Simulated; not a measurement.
Species: SbCl, charge 0, multiplicity 3. SMILES: [Cl][Sb]
Geometry: optimised at B3LYP-D3(BJ)/def2-TZVP.

Property: vertical electron affinity (to the doublet state of charge -1; a negative value means that the extra electron is unbound and the number depends on the basis; each state is the SCF solution reached for its spin), in eV. Cores are frozen in MP2, double hybrids, RPA and coupled cluster. Open shells: UHF or UKS. Spin-orbit coupling is left out. Frozen are the shells of the preceding noble gas and the d and f shells that filled before the atom's block. In def2 rows, elements after Kr have scalar-relativistic effective core potentials. Rows without aug- sets lack part of the diffuse shells that anions need, so they hang on the basis. CBS marks a two-point X^-3 extrapolation of the correlation energy; Hartree-Fock from the larger set.

```csv
level,program,vertical electron affinity (eV)
PBE/def2-TZVPD,unnamed code,1.16
```

Problem. Predict the CCSD(T)/CBS(def2-TZVPPD,def2-QZVPPD) result.

Solution. 1.31 eV, so PBE/def2-TZVPD differs from it by -0.15 eV.
